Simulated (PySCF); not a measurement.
# Two-component Hartree-Fock for Sg⁷⁹⁺ (seaborgium, charge +79)

Start: [Ar] 3d9; 3d3/2 filled at m_j = -3/2, -1/2, +1/2, +3/2; 3d5/2 filled at m_j = -3/2, -1/2, +1/2, +3/2, +5/2. Calculated with PySCF 2.14 in an uncontracted even-tempered set (15 s from 32 bohr⁻², ratio 2.8; 13 p from 42 bohr⁻², ratio 2.8; 8 d from 42 bohr⁻², ratio 2.8; 3 f from 150 bohr⁻², ratio 3): generalised Hartree-Fock with the X2C-1e Hamiltonian and a Gaussian nucleus; one run each with spin-orbit coupling (SO) switched off, then screened by Boettger's factors.

```tsv
spinor shell	electrons	ε, spin-free (eV)	ε, screened SO (eV)	weight of nominal j (screened SO)	rms radius, screened SO (bohr)
1s1/2	2	-172063.6	-171866.4	1.000	0.0120
2s1/2	2	-39015.8	-38954.1	1.000	0.0490
2p1/2	2	-31858.0	-37970.8	1.000	0.0404
2p3/2	4	-31858.0	-29964.7	1.000	0.0518
3s1/2	2	-14353.5	-14336.1	1.000	0.124
3p1/2	2	-12360.6	-13908.8	1.000	0.117
3p3/2	4	-12360.6	-11860.2	1.000	0.138
3d3/2	4	-11044.1	-11271.4	1.000	0.117
3d5/2	5	-11044.1	-10888.9	1.000	0.122
```

```
   quantity     spin-free   screened SO
E (hartree)  -33829.33058  -34061.47560
        M_J           5/2           5/2
       ⟨J²⟩         8.750         8.750
       ⟨L²⟩         6.000         6.345
       ⟨S²⟩         0.750         1.095
```

Each row is a mean over spinors that exchange with the open shell spreads, by up to 40.903 eV (3p3/2).

Breit and QED terms are absent; they matter most for the inner s and p1/2 levels.

Densities and radii are taken from the X2C orbitals without a picture-change correction, which distorts them close to the nucleus.

Without spin-orbit coupling the j labels of p, d and f shells carry no meaning; the spin-free column gives the mean over the occupied spinors of each nl shell.

The PySCF run behind this took 6.2 s of wall time on one thread of Arm Neoverse V1. The host was shared, so the time is rough. Work shared with other runs, such as the integrals, isn't counted.
